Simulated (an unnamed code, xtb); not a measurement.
## C4H9BNP: 5 structures ranked

5 gas-phase structures of C4H9BNP, from a drawn sample of its isomers (lower ones may exist). Each was relaxed with GFN2-xTB; where two conformers were screened, the lower at r2SCAN-D4/def2-SVP is listed:

A. `C=C=CCNBP`, a singlet
B. `C/C(C#N)=C\[BH2-][PH3+]`, a singlet
C. `N#CC1([BH2-][PH3+])CC1`, a singlet
D. `C#CB(P)N(C)C`, a singlet
E. `C=CC[B@@H-]([PH3+])C#N`, a singlet

Estimate their order in r2SCAN-D4/def2-SVP energy at these geometries, lowest first.

Calculated order at r2SCAN-D4/def2-SVP: D (0.000), A (0.239), E (0.452), B (0.893), C (0.942) eV.

Energies above the lowest of each column, in eV; the last columns are at B3LYP-D3(BJ)/def2-SVP geometries and were run for some of them only (a dash: not run or not comparable):

| structure | GFN2-xTB | HF/STO-3G | r2SCAN-D4/def2-SVP | B3LYP-D3(BJ)/def2-SVP | CCSD(T)/def2-SVP + ΔMP2/def2-TZVPP |
| --- | --- | --- | --- | --- | --- |
| D | 0.000 | 0.000 | 0.000 | 0.000 | 0.000 |
| A | 0.108 | 1.017 | 0.239 | 0.234 | 0.375 |
| E | 0.994 | 0.739 | 0.452 | 0.328 | 0.129 |
| B | 0.681 | 1.154 | 0.893 | – | – |
| C | 0.403 | 1.037 | 0.942 | – | – |

Every level run on D puts it lowest or level with the lowest. CCSD(T)/def2-SVP + ΔMP2/def2-TZVPP orders those it was run on as D (0.000), E (0.129), A (0.375) eV. Flexible structures stand in one conformer each, not always the lowest. Frequencies (GFN2-xTB) were run for A, D, E alone. ΔMP2 is the change of the MP2 energy from the smaller to the larger basis.

Over these structures GFN2-xTB departs from r2SCAN-D4/def2-SVP by 0.271 eV on average once a common shift is removed. The r2SCAN-D4/def2-SVP energy: about 2.1 s on a shared host (unnamed code, xtb 6.7.1).

Hardware used for the timed runs behind this: 4 threads of Arm Neoverse V1. The machines were shared, and the unnamed code was a development build.
